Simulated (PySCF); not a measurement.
Distorted geometries of Bi(CH3)2F3

Bi(CH3)2F3 (singlet). PySCF 2.14.0, RKS r2SCAN, Bi def2-SVP with ECP60, C def2-SVP, H def2-SVP, F def2-SVP; non-relativistic Hamiltonian with scalar-relativistic core potentials where named; density fitting; no spin-orbit coupling. Relaxed geometry:

```xyz
12

Bi    0.0000    0.0000    0.0000
C     0.0000    0.0000    2.2314
H    -0.7737    0.7276    2.5016
H    -0.2432   -1.0338    2.5016
H     1.0169    0.3063    2.5016
C     0.0000    0.0000   -2.2314
H    -0.7737    0.7276   -2.5016
H     1.0169    0.3063   -2.5016
H    -0.2432   -1.0338   -2.5016
F     1.9882    0.5780    0.0000
F    -1.4946    1.4328    0.0000
F    -0.4936   -2.0108    0.0000
```

**Question.** Order these distorted geometries by energy above the relaxed one, lowest first.
A.
```xyz
12

Bi   -0.0359    0.0038    0.0138
C    -0.0114    0.0470    2.1897
H    -0.7973    0.6904    2.4768
H    -0.2393   -1.0148    2.5553
H     1.0781    0.3541    2.5632
C    -0.0123   -0.0319   -2.2462
H    -0.7721    0.7239   -2.5490
H     1.0273    0.3203   -2.4826
H    -0.2568   -1.0842   -2.5554
F     2.0146    0.5565    0.0264
F    -1.4956    1.4457    0.0634
F    -0.4994   -2.0108   -0.0554
```
B.
```xyz
12

Bi   -0.1215   -0.0029   -0.1145
C     0.0268    0.0282    2.2830
H    -0.7467    0.9014    2.4226
H    -0.1674   -1.1429    2.5434
H     1.1758    0.3708    2.5486
C    -0.0555    0.0860   -2.0699
H    -0.7782    0.5832   -2.5293
H     0.9644    0.2408   -2.6503
H    -0.2336   -1.0734   -2.5789
F     1.9671    0.4433    0.2011
F    -1.5594    1.4502   -0.0277
F    -0.4717   -1.8847   -0.0281
```
C.
```xyz
12

Bi   -0.0141    0.0431    0.0182
C    -0.0040    0.0180    2.2440
H    -0.7772    0.6931    2.4652
H    -0.3051   -1.0381    2.4957
H     1.0052    0.3076    2.5109
C     0.0284   -0.0306   -2.2210
H    -0.7131    0.7599   -2.4781
H     1.0042    0.2852   -2.5054
H    -0.2478   -1.0168   -2.5390
F     1.9696    0.5803    0.0327
F    -1.4487    1.4480    0.0103
F    -0.4974   -2.0496   -0.0335
```

**Answer.** C (0.23 eV), A (0.34 eV), B (2.89 eV).

**Question.** Which forces (eV/Å) act in the one that lies 0.23 eV up?

**Answer.** 
```
Bi   0.72 -2.60 -0.39
C    0.20 -2.28 -0.41
H   -1.15  1.36  0.56
H    0.49  0.85 -0.20
H    0.34  0.10  0.19
C   -1.35  1.43  0.31
H    0.21 -0.52  0.04
H    1.23  0.17 -0.17
H   -0.22 -0.82 -0.04
F    0.23  0.23  0.00
F   -0.87  0.95 -0.02
F    0.17  1.12  0.13
```
Forces carry noise of the integration grid, about 0.01 to 0.03 eV/Å.

No frequency check is given that shows the relaxed geometry to be a minimum.

Time and hardware: 4 timed runs behind this (inputs of 12 atoms) took 8.8 s to 2.1 min of wall time each, on 2 threads of Arm Neoverse V2. The hosts were shared with other jobs, which can slow a run.
